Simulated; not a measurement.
C3H8BN (`C=CB(C)N`). Total charge 0; spin multiplicity 1. The geometry is a stationary point of PBE0-D4/def2-TZVP. It is one conformer, not always the lowest.

```xyz
13

C     1.628    0.250    1.253
C     1.038    0.693    0.144
B    -0.299    0.116   -0.426
C    -1.072   -1.067    0.273
N    -0.805    0.686   -1.599
H     2.558    0.667    1.629
H     1.199   -0.561    1.836
H     1.532    1.510   -0.386
H    -1.995   -1.344   -0.242
H    -1.333   -0.811    1.305
H    -0.445   -1.962    0.332
H    -1.656    0.380   -2.036
H    -0.350    1.442   -2.084
```

(1) What is the dipole moment at r2SCAN/def2-TZVPP? (Estimate.)

(2) And with PBE, B3LYP, ωB97M-V? (Best estimate.)

(3) Give the Mulliken charges with r2SCAN, ωB97M-V, B3LYP in def2-TZVPP. (An estimate is asked.)

## Answers

(1) The calculation gave: 1.31 D, with components (-0.48, 0.53, -1.10) D in this frame, pointing from negative to positive charge.

(2) The program gave: PBE 1.39 D, B3LYP 1.29 D, ωB97M-V 1.27 D.

(3) The calculation gave: 
| atom | r2SCAN | ωB97M-V | B3LYP |
| --- | --- | --- | --- |
| C1 | -0.13 | -0.19 | -0.19 |
| C2 | -0.20 | -0.18 | -0.19 |
| B3 | 0.27 | 0.21 | 0.21 |
| C4 | -0.28 | -0.41 | -0.36 |
| N5 | -0.33 | -0.24 | -0.28 |
| H6 | 0.07 | 0.11 | 0.10 |
| H7 | 0.07 | 0.09 | 0.09 |
| H8 | 0.04 | 0.07 | 0.07 |
| H9 | 0.03 | 0.07 | 0.06 |
| H10 | 0.07 | 0.12 | 0.10 |
| H11 | 0.07 | 0.12 | 0.10 |
| H12 | 0.16 | 0.12 | 0.15 |
| H13 | 0.16 | 0.12 | 0.15 |

B3LYP here is the variant with VWN-RPA as its local correlation; programs differ in this.

Wall-clock times of runs on this molecule (13 atoms): PBE0-D4/def2-TZVPP single point, 2.7 s; B97M-V/def2-TZVPP single point, 8.5 s; wB97M-V/def2-TZVPP single point, 12 s; PBE0-D4/def2-TZVP relaxation, 17 s; PBE0-D4/def2-TZVP vibrational analysis, 2.8 min. They ran on 4 threads of Arm Neoverse V1. The hosts were shared with other jobs. The program was a development build.
